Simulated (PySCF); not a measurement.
# Two-component Hartree-Fock for Fm⁶²⁺ (fermium, charge +62)

Start: [Kr] 4d2; 4d3/2 filled at m_j = +1/2, +3/2. Calculated with PySCF 2.14 in an uncontracted even-tempered set (16 s from 11 bohr⁻², ratio 2.8; 14 p from 15 bohr⁻², ratio 2.8; 9 d from 15 bohr⁻², ratio 2.8; 3 f from 53 bohr⁻², ratio 3): generalised Hartree-Fock with the X2C-1e Hamiltonian and a Gaussian nucleus; one run each with spin-orbit coupling (SO) switched off, then screened by Boettger's factors.

| spinor shell | electrons | ε, spin-free (eV) | ε, screened SO (eV) | weight of nominal j (screened SO) | rms radius, screened SO (bohr) |
| --- | --- | --- | --- | --- | --- |
| 1s1/2 | 2 | -146633.5 | -146490.3 | 1.000 | 0.0134 |
| 2s1/2 | 2 | -31512.7 | -31463.5 | 1.000 | 0.0542 |
| 2p1/2 | 2 | -26149.9 | -30540.6 | 1.000 | 0.0450 |
| 2p3/2 | 4 | -26149.9 | -24689.1 | 1.000 | 0.0557 |
| 3s1/2 | 2 | -10863.9 | -10845.3 | 1.000 | 0.138 |
| 3p1/2 | 2 | -9367.4 | -10434.6 | 1.000 | 0.130 |
| 3p3/2 | 4 | -9367.4 | -8994.4 | 1.000 | 0.150 |
| 3d3/2 | 4 | -8228.4 | -8390.6 | 1.000 | 0.129 |
| 3d5/2 | 6 | -8228.4 | -8105.5 | 1.000 | 0.134 |
| 4s1/2 | 2 | -5074.7 | -5067.8 | 1.000 | 0.287 |
| 4p1/2 | 2 | -4536.5 | -4896.4 | 1.000 | 0.280 |
| 4p3/2 | 4 | -4536.5 | -4407.8 | 1.000 | 0.308 |
| 4d3/2 | 2 | -4109.1 | -4160.6 | 1.000 | 0.293 |

| quantity | spin-free | screened SO |
| --- | --- | --- |
| E (hartree) | -31487.71156 | -31646.33170 |
| M_J | 2 | 2 |
| ⟨J²⟩ | 8.001 | 6.002 |
| ⟨L²⟩ | 12.000 | 10.271 |
| ⟨S²⟩ | 2.000 | 1.780 |

Each row is a mean over spinors that exchange with the open shell spreads, by up to 25.766 eV (4p1/2).

Breit and QED terms are absent; they matter most for the inner s and p1/2 levels.

Densities and radii are taken from the X2C orbitals without a picture-change correction, which distorts them close to the nucleus.

Without spin-orbit coupling the j labels of p, d and f shells carry no meaning; the spin-free column gives the mean over the occupied spinors of each nl shell, and its ⟨J²⟩ belongs to a mixture of degenerate components.

Of two timed runs behind this, the shorter took 8.6 s of wall time and the longer 20 s, on one thread of Arm Neoverse V1. The hosts were shared with other jobs, which can slow a run. Work shared with other runs, such as the integrals, isn't counted.
